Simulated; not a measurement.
Po, configuration [Hg] 6p4 (the NIST ground configuration).

All-electron calculation, scalar-relativistic Kohn-Sham, BLYP, spin-polarised, spherical densities, point nucleus; open shells are filled with parallel spins first (spin-orbit coupling, left out, can overturn this in heavy ions). Program: a radial shooting solver on a logarithmic mesh with Libxc functionals.

Energy parts (hartree):
total: -22193.8373
kinetic: 25278.6272
electron-nucleus: -55557.0563
Hartree: 8488.4807
exchange-correlation: -403.8889

Orbitals (lengths in bohr, moments of r in powers of bohr; <r^-3> diverges for s and p1/2; r(max) is where P^2 peaks):
orbital  occ.  eigenvalue (hartree)    r(max)   <1/r>  <r^-3>
1s up       1             -3428.669  0.009470   105.4       -
1s down     1             -3428.668  0.009470   105.4       -
2s up       1             -618.8010   0.05522   24.76       -
2s down     1             -618.8006   0.05522   24.76       -
2p up       3             -527.6814   0.04622   21.54   32590
2p down     3             -527.6807   0.04622   21.54   32590
3s up       1             -150.1672    0.1558   9.169       -
3s down     1             -150.1666    0.1558   9.169       -
3p up       3             -124.2377    0.1565   8.241    7632
3p down     3             -124.2370    0.1565   8.241    7632
3d up       5             -98.64152    0.1275   7.719   911.4
3d down     5             -98.64084    0.1275   7.719   911.4
4s up       1             -34.90683    0.3494   3.961       -
4s down     1             -34.90571    0.3494   3.961       -
4p up       3             -26.41631    0.3696   3.546    1903
4p down     3             -26.41513    0.3696   3.546    1903
4d up       5             -16.85110    0.3748   3.193   202.3
4d down     5             -16.84978    0.3748   3.193   202.3
4f up       7              -6.35028    0.3345   2.814   42.12
4f down     7              -6.34879    0.3345   2.814   42.12
5s up       1              -6.30932    0.7525   1.695       -
5s down     1              -6.30615    0.7525   1.695       -
5p up       3              -3.89145    0.8391   1.454   376.0
5p down     3              -3.88835    0.8392   1.455   376.0
5d up       5              -1.21245    0.9979   1.115   27.39
5d down     5              -1.20529    0.9973   1.119   27.58
6s up       1              -0.62973     1.791  0.6250       -
6s down     1              -0.59770     1.778  0.6298       -
6p up       3              -0.21532     2.300  0.4525   32.66
6p down     1              -0.18125     2.298  0.4452   31.82

The highest occupied level is 6p down at -4.932 eV. The density falls to 0.001 e/bohr^3 at r = 4.74 bohr. Summed over all electrons, <r^2> = 76.60 bohr^2, which gives a Langevin (diamagnetic) susceptibility term of -60.7 x 10^-6 cm^3/mol. Spin moment in Bohr magnetons: 2. For comparison, the ionisation energy in NIST's Atomic Spectra Database is 8.418 eV (measured). In exact Kohn-Sham theory the highest level is minus the ionisation energy, but local and semilocal functionals leave it too shallow, through self-interaction and a potential that decays too fast; potentials with the right tail come closer.

Run time: the calculation behind this took 0.27 s of wall time on one thread (processor not recorded).
